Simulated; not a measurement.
Harmonic frequencies (cm⁻¹) at PBE0-D4/def2-TZVP from the program: 30, 109, 112, 276, 332, 367, 433, 441, 555, 586, 607, 694, 701, 773, 824, 844, 890, 904, 923, 966, 991, 1082, 1206, 1416, 1436, 1909, 1923, 2194, 2584, 3095, 3099, 3192, 3194.

Task: Which molecule is it?
A. `CC(C)(C)F`
B. `[SiH3][AlH][SiH]1CO1`
C. `[AlH2][SiH]1CBC1`
D. `[NH2][Sb]([SiH3])[InH2]`

Result: C.

Wall times of runs on species here: PBE0-D4/def2-TZVP vibrational analysis (4 runs), 79 s to 3.2 min each. They ran on 2 to 4 threads of various AMD EPYC and Arm Neoverse processors, plus one NVIDIA H100 GPU for one of the runs. Shared hosts and GPUs; development build.
